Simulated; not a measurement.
Values are calculated unless marked as measured or tabulated.
Th3+, 87 electrons, occupied as [Rn] 5f1. Code: a radial shooting solver on a logarithmic mesh with Libxc functionals. Model: Dirac Kohn-Sham, PBE, spin-unpolarised, spherical densities, point nucleus; open shells are shared between the two j in proportion to 2j + 1.

Unscreened Slater integrals over Kohn-Sham orbitals (cm^-1). Large and small components are both included.

integral          value
F0(5f7/2,5f7/2)  124910
F2(5f7/2,5f7/2)   61112
F4(5f7/2,5f7/2)   39317
F6(5f7/2,5f7/2)   28626
F0(5f7/2,5f5/2)  126340
F2(5f7/2,5f5/2)   61824
F4(5f7/2,5f5/2)   39787
G2(5f7/2,5f5/2)   61773
G4(5f7/2,5f5/2)   39761
G6(5f7/2,5f5/2)   28956
F0(5f7/2,6p3/2)  109990
F2(5f7/2,6p3/2)   52190
G2(5f7/2,6p3/2)   39301
G4(5f7/2,6p3/2)   28324
F0(5f7/2,6p1/2)  118180
G4(5f7/2,6p1/2)   33670
F0(5f5/2,5f5/2)  127810
F2(5f5/2,5f5/2)   62596
F4(5f5/2,5f5/2)   40305
F0(5f5/2,6p3/2)  110850
F2(5f5/2,6p3/2)   52093
G2(5f5/2,6p3/2)   38505
G4(5f5/2,6p3/2)   27862
F0(5f5/2,6p1/2)  119270
G2(5f5/2,6p1/2)   47035
F0(6p3/2,6p3/2)  102200
F2(6p3/2,6p3/2)   56223
F0(6p3/2,6p1/2)  107640
G2(6p3/2,6p1/2)   56345
F0(6p1/2,6p1/2)  114520

The calculation behind this took 0.2 s (wall time) on one thread (processor not recorded).
